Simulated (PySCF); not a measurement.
Input of a run (PBE0-D3(BJ)/def2-SVP geometry optimisation, gas phase, def2 core potentials past Kr (PySCF 2.14.0)), started from GFN2-xTB:
```
{"job": {"xc": "PBE0", "basis": "def2-SVP", "d3": "d3bj", "grid": 1, "maxiter": 40, "kind": "geom"}, "charge": 0, "multiplicity": 2}
Rh     0.010830     0.034250    -0.599600
P      0.190870    -0.426270     1.618370
H      0.926980     0.392030     2.461140
H      0.712580    -1.593810     2.167330
H     -0.931110    -0.454710     2.434170
C      1.764000     0.725930    -0.668980
O      2.807570     1.213540    -0.675220
C     -0.554390     1.100730    -2.043150
O     -0.909600     1.696250    -2.958670
C     -1.519430    -1.047030    -0.805670
O     -2.498300    -1.640910    -0.929710
```

Output (energies in Eh, forces in Eh/bohr):
```
step   0  E = -792.86997746  max force = 0.027294
step   1  E = -792.87625522  max force = 0.010113
step   2  E = -792.87758909  max force = 0.004134
step   3  E = -792.87816845  max force = 0.003157
step   4  E = -792.87843989  max force = 0.003562
step   5  E = -792.87876892  max force = 0.003250
step   6  E = -792.87888524  max force = 0.001671
step   7  E = -792.87891272  max force = 0.000292
step   8  E = -792.87891557  max force = 0.000346
optimisation converged
```

Problem. Summarise the run.

Solution. The energy falls by 5.6 kcal/mol over 9 energy and gradient evaluations, the largest force component goes from 0.0273 to 3.5e-04 Eh/bohr, and the atoms move by 0.312 Å rms after alignment. The bond that changes most is Rh1–P2 (ends: rhodium bonded to 3 C and P; phosphorus bonded to Rh and 3 H), which lengthens by 0.073 Å. Bonds longer at the end by more than 0.005 Å: 7 of 10; shorter: 2. Among the angles that change most is C6–Rh1–C10, from 163.9° to 149.1°. The energy never rose by more than 1e-6 Eh on the way. The first step brought 70 % of the lowering.

Problem. What are the final bond lengths?

Solution. Rh1–P2 2.346 Å, Rh1–C6 1.924 Å, Rh1–C8 1.905 Å, Rh1–C10 1.926 Å, P2–H3 1.421 Å, P2–H4 1.423 Å, P2–H5 1.421 Å, C6–O7 1.145 Å, C8–O9 1.144 Å, C10–O11 1.145 Å. Numbering counts from 1 in the input's order; the species is Rh(PH3)(CO)3, `[O+]#[C-]->[Rh](<-[PH3])(<-[C-]#[O+])<-[C-]#[O+]` [radical].

The run used 148 basis functions and 89 SCF cycles in all. Time: 3.4 min of wall time. Hardware: one thread of an Arm Neoverse V1 (shared host).

Whether it is a minimum is left open (no frequencies). ⟨S²⟩ = 0.756 (exact for a doublet: 0.75).

Neither the SCF state along the optimisation nor the shape of the open-shell metal species was proved the lowest: other solutions of the same spin, or a structure of lower symmetry, can lie below.
